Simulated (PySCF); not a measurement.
Constitutional and geometric isomers with formula CH4S4. All species are isolated molecules in the gas phase. One relaxed conformer stands for each flexible species; it need not be the lowest. Strings in code marks are SMILES.

These are PBE0-D3(BJ)/def2-TZVP in PySCF 2.14.0 values and carry that method's errors. Delta-SCF ions had no search for a lower state. 

```tsv
species	S1 oscillator strength	HOMO (eV)	vertical ionisation energy (Delta-SCF) (eV)	LUMO (eV)
`CSSSS`	…	…	8.72	-1.27
`SCSSS`	0.002	-6.93	…	-1.24
`SSC(S)S`	0.002	-6.67	8.55	-0.98
`SSCSS`	0.004	…	8.99	-0.90
`SC(S)(S)S`	…	-6.95	8.82	-1.20
```

Task: What belongs in the gaps?

Result: 
- `CSSSS`, S1 oscillator strength: 0.031
- `CSSSS`, HOMO (eV): -6.90
- `SCSSS`, vertical ionisation energy (Delta-SCF) (eV): 8.78
- `SSCSS`, HOMO (eV): -7.14
- `SC(S)(S)S`, S1 oscillator strength: 0.003
